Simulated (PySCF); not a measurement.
Structure problem from calculated spectra and properties.

Formula: C4H8F2O2.

| Item | Value |
| --- | --- |
| NMR, other nuclei | isotropic shieldings of nuclei other than C and H, by class: 263 (2 O), 345 (2 F) ppm [GIAO B97-2/pcSseg-1] |
| Rotational structure | rotational constants A, B, C: 3.303, 1.362, 1.018 GHz [PBE0-D3(BJ)/def2-SVP] |
| 13C NMR | chemical shifts (computed TMS as zero) by class: 109.6 (2 C), 56.2 (2 C) ppm [GIAO B97-2/pcSseg-1] |
| XPS | C1s 292.6 (×2), C1s 294.6 (×2), O1s 539.3 (×2), F1s 692.6 (×2) eV [ΔSCF SCAN, pcX-2 on the ionised atom, pcseg-1 elsewhere, spin-free X2C] |
| UV, strongest line | among the 10 lowest singlet transitions: S6 at 9.31 eV (133 nm, f = 0.153) [TDDFT CAM-B3LYP/def2-SVPD] |
| Triplet | lowest triplet excitation (Tamm–Dancoff): 8.11 eV [TDA CAM-B3LYP/def2-SVPD] |
| Polarisability | 61.9 au [CAM-B3LYP/def2-SVPD] |
| Dipole | 2.17 D [CAM-B3LYP/def2-SVPD] |

Electronic properties: PySCF, gas phase, density fitting. Levels stand in brackets. Isolated species at its PBE0-D3(BJ)/def2-SVP geometry (one conformer only). NMR values are class means; diastereotopic atoms form classes of their own.

**Question.** Give a SMILES that accounts for the data.

**Answer.** Numbering: `[CH3:1][O:2][C@@H:3]([F:4])[C@H:5]([F:6])[O:7][CH3:8]`. Its formula, C4H8F2O2, gives 0 degrees of unsaturation, so no ring and no π bond. 4 carbons fall into 2 classes; from least to most shielded: sp3 C–F carbon [C3/C5] (109.6 ppm, 2 C), methoxy carbon [C1/C8] (56.2 ppm, 2 C). The other shieldings belong to: 263 ppm, ether oxygen [O2/O7]; 345 ppm, alkyl fluorine [F4/F6]. The core levels belong to: C1s 292.6 eV, methoxy carbon [C1/C8]; C1s 294.6 eV, sp3 C–F carbon [C3/C5]; O1s 539.3 eV, ether oxygen [O2/O7]; F1s 692.6 eV, alkyl fluorine [F4/F6]. By its constants the optimised geometry is an asymmetric top. Structure: `CO[C@H]([C@H](F)OC)F`. Computed isomers that give other values at the same levels: `COC(OC)C(F)F` (13C chemical shifts (computed TMS as zero) by class: 117.2 (1 C), 103.4 (1 C), 56.2 (2 C) ppm); `CO[C@@H](F)COCF` (13C chemical shifts (computed TMS as zero) by class: 113.3 (1 C), 103.2 (1 C), 67.6 (1 C), 56.0 (1 C) ppm); `CC(OCF)OCF` (13C chemical shifts (computed TMS as zero) by class: 100.4 (2 C), 98.0 (1 C), 24.0 (1 C) ppm). The assignments are read from this structure; whether some other isomer fits the data as well wasn't checked. The mirror image fits equally.

Shape of the structure used: `[CH3:1][O:2][C@@H:3]([F:4])[C@H:5]([F:6])[O:7][CH3:8]`: C1–O2–C3–F4 70°, O2–C3–C5–F6 -173°, C3–C5–O7–C8 -170°.

Run times: 7 timed runs behind this (inputs of 16 atoms) needed 17 s to 4.4 min of wall time each (median 36 s), on one thread of Arm Neoverse N1 or Arm Neoverse V2. Among them: B97-2/pcSseg-1 NMR shielding (4 runs), 17 to 36 s each; PBE0-D3(BJ)/def2-SVP geometry optimisation, 91 s; TDDFT CAM-B3LYP/def2-SVPD, 4.4 min. The times give a sense of scale, and aren't a controlled comparison. The hosts were shared with other jobs, which can slow a run.
